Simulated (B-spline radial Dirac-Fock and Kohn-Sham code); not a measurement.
# Photoemission from Es²⁺ at 7330 eV, detector at θ = 54.7°, φ = 0°

System: einsteinium as Es²⁺ in the configuration 1s2 2s2 2p6 3s2 3p6 3d10 4s2 4p6 4d10 4f14 5s2 5p6 5d10 5f11 6s2 6p6. Level of theory: Dirac-Hartree-Slater photoionisation with a Latter tail; cross sections with all multipoles, angular parameters from the dipole term and its interference with E2; a radial atomic solver. Thresholds are orbital energies of the model. For linearly polarised light dσ/dΩ = σ/(4π) [1 + β P₂(cos θ) + (δ + γ cos²θ) sin θ cos φ], with θ from the polarisation vector and φ the angle between the beam and the projection of the electron momentum on the plane normal to the polarisation. The dipole factor is 1 + βP₂ and the non-dipole term is the rest of the bracket. Open shells are filled statistically over j.

Input file task.json (cfg lists n, l and occupation; rrms is the nuclear radius in fm):

```json
{"items": [{
  "Z": 99,
  "q": 2,
  "cfg": [[1, 0, 2], [2, 0, 2], [2, 1, 6], [3, 0, 2], [3, 1, 6], [3, 2, 10], [4, 0, 2], [4, 1, 6], [4, 2, 10], [4, 3, 14], [5, 0, 2], [5, 1, 6], [5, 2, 10], [5, 3, 11], [6, 0, 2], [6, 1, 6]],
  "A": 252,
  "rrms": 5.8505,
  "do": "xps",
  "hv": [200.0, 241.0, 292.0, 296.0, 356.0, 361.0, 369.0, 416.0, 600, 631.0, 747.0, 800, 1020.0, 1100.0, 1240.0, 1430.0, 1850.0, 2000.0, 3540.0, 4000, 4620.0, 4800.0, 5414.7, 7330.0, 7500.0, 8047.8, 8970.0, 9251.7, 12000, 15000]
}]}
```

Launch: `python xray2_run.py task.json out`

| subshell | threshold (eV) | σ (kb) | β | γ | δ | dipole factor | non-dipole term | dσ/dΩ (kb/sr) |
| --- | --- | --- | --- | --- | --- | --- | --- | --- |
| 3s | 6968.9 | 8.32 | 1.58 | 2.07 | 0.007 | 1.001 | +0.569 | 1.04 |
| 3p1/2 | 6581.0 | 12.6 | 1.07 | 0.80 | 0.150 | 1.001 | +0.341 | 1.34 |
| 3p3/2 | 5262.2 | 32.6 | 1.34 | 0.08 | 0.022 | 1.001 | +0.039 | 2.70 |
| 3d3/2 | 4640.5 | 40.2 | 1.12 | -0.11 | 0.079 | 1.001 | +0.036 | 3.31 |
| 3d5/2 | 4384.0 | 52.0 | 1.21 | 0.08 | 0.072 | 1.001 | +0.080 | 4.47 |
| 4s | 1872.0 | 3.10 | 1.70 | 0.43 | -0.008 | 1.001 | +0.111 | 0.275 |
| 4p1/2 | 1689.5 | 4.14 | 1.68 | 0.03 | -0.016 | 1.001 | -0.003 | 0.329 |
| 4p3/2 | 1331.1 | 8.96 | 1.68 | -0.05 | 0.014 | 1.001 | -0.003 | 0.712 |
| 4d3/2 | 1039.1 | 8.01 | 1.42 | 0.44 | 0.083 | 1.001 | +0.188 | 0.758 |
| 4d5/2 | 974.7 | 10.4 | 1.34 | 0.58 | 0.076 | 1.001 | +0.220 | 1.01 |
| 4f5/2 | 588.6 | 2.64 | 0.99 | 1.20 | 0.258 | 1.001 | +0.537 | 0.323 |
| 4f7/2 | 570.6 | 3.17 | 0.94 | 1.23 | 0.264 | 1.001 | +0.550 | 0.392 |
| 5s | 443.9 | 0.913 | 1.72 | 0.25 | -0.009 | 1.002 | +0.062 | 0.0773 |
| 5p1/2 | 368.1 | 1.13 | 1.72 | 0.01 | -0.016 | 1.002 | -0.010 | 0.0890 |
| 5p3/2 | 275.4 | 2.30 | 1.73 | -0.02 | 0.016 | 1.002 | +0.008 | 0.185 |
| 5d3/2 | 163.2 | 1.68 | 1.46 | 0.54 | 0.078 | 1.001 | +0.210 | 0.162 |
| 5d5/2 | 149.3 | 2.15 | 1.35 | 0.66 | 0.074 | 1.001 | +0.240 | 0.212 |
| 5f5/2 | 26.41 | 0.252 | 0.98 | 1.22 | 0.250 | 1.001 | +0.535 | 0.0308 |
| 5f7/2 | 24.42 | 0.294 | 0.93 | 1.25 | 0.256 | 1.001 | +0.549 | 0.0363 |
| 6s | 77.94 | 0.188 | 1.72 | 0.21 | -0.009 | 1.002 | +0.051 | 0.0157 |
| 6p1/2 | 55.07 | 0.194 | 1.72 | 0.01 | -0.016 | 1.002 | -0.010 | 0.0153 |
| 6p3/2 | 40.35 | 0.338 | 1.74 | -0.01 | 0.016 | 1.002 | +0.010 | 0.0272 |

Values without a named source are computed, but for edge energies of neutral atoms, which are taken from tables.
